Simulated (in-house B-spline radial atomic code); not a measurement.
Whole-atom quantities along the 7-electron series, configuration [He] 2s2 2p3. Computed with an all-electron radial atomic-structure program (B-spline basis): non-relativistic Hartree-Fock, average of the configuration, point nuclei.

This level leaves out relativity, spin-orbit splitting included, which matters for heavy ions.

| ion | Z | E/Z² (Eh) | Σ<r²> (bohr²) | n(0)/Z³ (bohr⁻³) | Lamb diamagnetic shielding (ppm) | repulsion over attraction |
| --- | --- | --- | --- | --- | --- | --- |
| Tl74+ | 81 | -1.5716 | 0.029411 | 0.70378 | 4594.96 | 0.016455 |
| Pb75+ | 82 | ? | ? | ? | ? | ? |
| Bi76+ | 83 | -1.5729 | 0.027963 | 0.70408 | 4710.34 | 0.016063 |
| Po77+ | 84 | -1.5735 | 0.027278 | 0.70422 | 4768.03 | 0.015874 |
| At78+ | 85 | -1.5741 | 0.026619 | 0.70436 | 4825.72 | 0.01569 |
| Rn79+ | 86 | ? | ? | ? | ? | ? |
| Fr80+ | 87 | -1.5753 | 0.025369 | 0.70462 | 4941.1 | 0.015333 |
| Ra81+ | 88 | -1.5758 | 0.024778 | 0.70475 | 4998.79 | 0.015161 |
| Ac82+ | 89 | ? | ? | ? | ? | ? |
| Th83+ | 90 | -1.5769 | 0.023654 | 0.705 | 5114.16 | 0.014828 |
| Pa84+ | 91 | -1.5774 | 0.023121 | 0.70512 | 5171.85 | 0.014667 |
| U85+ | 92 | -1.5779 | 0.022605 | 0.70524 | 5229.54 | 0.014509 |

Task: Fill in the row of Pb75+.

Result: E/Z² (Eh): -1.5723; Σ<r²> (bohr²): 0.028673; n(0)/Z³ (bohr⁻³): 0.70393; Lamb diamagnetic shielding (ppm): 4652.65; repulsion over attraction: 0.016257.

Task: Fill in the row of Rn79+.

Result: E/Z² (Eh): -1.5747; Σ<r²> (bohr²): 0.025983; n(0)/Z³ (bohr⁻³): 0.70449; Lamb diamagnetic shielding (ppm): 4883.41; repulsion over attraction: 0.015509.

Task: Fill in the row of Ac82+.

Result: E/Z² (Eh): -1.5764; Σ<r²> (bohr²): 0.024206; n(0)/Z³ (bohr⁻³): 0.70488; Lamb diamagnetic shielding (ppm): 5056.48; repulsion over attraction: 0.014993.

Task: With what power of Z does the column «Σ<r²> (bohr²)» change over this range?

Result: A fit of the logarithm of its size against log Z from Z = 81 to 92 has slope -2.07. Unscreened non-relativistic hydrogenic orbitals would give -2.

Run times: 12 timed runs behind this took 0.02 to 0.08 s of wall time each (median 0.04 s), on one thread (processor not recorded).
